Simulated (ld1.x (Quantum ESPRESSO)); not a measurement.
## Scattering properties, ultrasoft potential for curium (Cm)

```json
{"Element": "curium (Cm)", "Generator": "ld1.x (Quantum ESPRESSO) 7.5", "Type": "ultrasoft", "Functional": "PBEsol", "Relativity": "scalar-relativistic", "Frozen core": "[Xe] 4f14 5d10 5f7", "Valence charge": "11", "Reference configuration": "6s2 6p6 6d1 7s2 7p0", "Partial waves": "6s (bound): rcut 2.15, rcutus 2.75 bohr; 7s (bound): rcut 2.15, rcutus 2.75 bohr; 6p (bound): rcut 2.20, rcutus 2.55 bohr; 7p (bound, empty): rcut 2.20, rcutus 2.55 bohr; 6d (bound): rcut 3.35, rcutus 3.55 bohr; 6d channel at 0.45 Ry: rcut 3.35, rcutus 3.55 bohr", "Local potential": "all-electron potential smoothed inside 2.40 bohr (lloc = -2)", "Core correction": "Bessel-smoothed model core inside 1.85 bohr", "Augmentation charge": "PSQ, radius 1.65 bohr"}
```

The phase is arctan(r·u′/u) with u = r·R(r), unwrapped; energies in Ry, scanned from -6 to 5 Ry. A pole is an energy at which the radial function vanishes at the test radius. The pseudo phase is shifted by a multiple of π to meet the all-electron one at the reference energy, and phase errors are pseudo minus all-electron; the curves can meet again beyond the range given. Levels narrower than the energy grid can be missing from the lists of poles.

Problem. For each channel, where are the poles, and over which energies does the pseudopotential scatter like the atom?

Solution.

```
channel  radius (bohr)  reference energy (Ry)  poles, all-electron  poles, pseudo  unbroken range about the reference energy with phases within 0.05 rad  phase error 1 Ry above the reference energy (rad)
      s           3.83                  -0.33           0.51, 4.83           0.52                                                              below 2.1                                             +0.001
      p           3.83                  -0.08          -1.88, 1.61    -1.88, 1.59                                                              below 2.9                                             -0.002
      d           3.83                  -0.15           0.18, 3.36     0.18, 2.05                                                              below 1.1                                             -0.005
```

Phases in the s channel:

```
E (Ry)  all-electron  pseudo
 -6.00         1.458   1.458
 -5.74         1.456   1.456
 -5.48         1.453   1.453
 -5.22         1.449   1.449
 -4.96         1.446   1.446
 -4.70         1.441   1.441
 -4.44         1.437   1.437
 -4.18         1.425   1.425
 -3.92         1.430   1.430
 -3.66         1.423   1.423
 -3.40         1.415   1.415
 -3.14         1.407   1.407
 -2.88         1.398   1.398
 -2.62         1.387   1.387
 -2.36         1.373   1.373
 -2.10         1.356   1.356
 -1.84         1.333   1.333
 -1.58         1.302   1.302
 -1.32         1.255   1.255
 -1.06         1.175   1.175
 -0.80         1.003   1.003
 -0.54         0.451   0.451
 -0.28        -0.832  -0.832
 -0.02        -1.319  -1.319
  0.24        -1.482  -1.482
  0.50        -1.567  -1.566
  0.76        -1.626  -1.625
  1.02        -1.677  -1.675
  1.28        -1.730  -1.726
  1.54        -1.797  -1.790
  1.80        -1.901  -1.887
  2.06        -2.113  -2.071
  2.32        -2.720  -2.564
  2.58        -3.823  -3.648
  2.84        -4.285  -4.220
  3.10        -4.456  -4.423
  3.36        -4.542  -4.521
  3.62        -4.595  -4.579
  3.88        -4.631  -4.618
  4.14        -4.659  -4.647
  4.40        -4.681  -4.671
  4.66        -4.701  -4.690
  4.92        -4.718  -4.707
```

The run behind this took 2.4 s of wall time on one thread (processor not recorded).
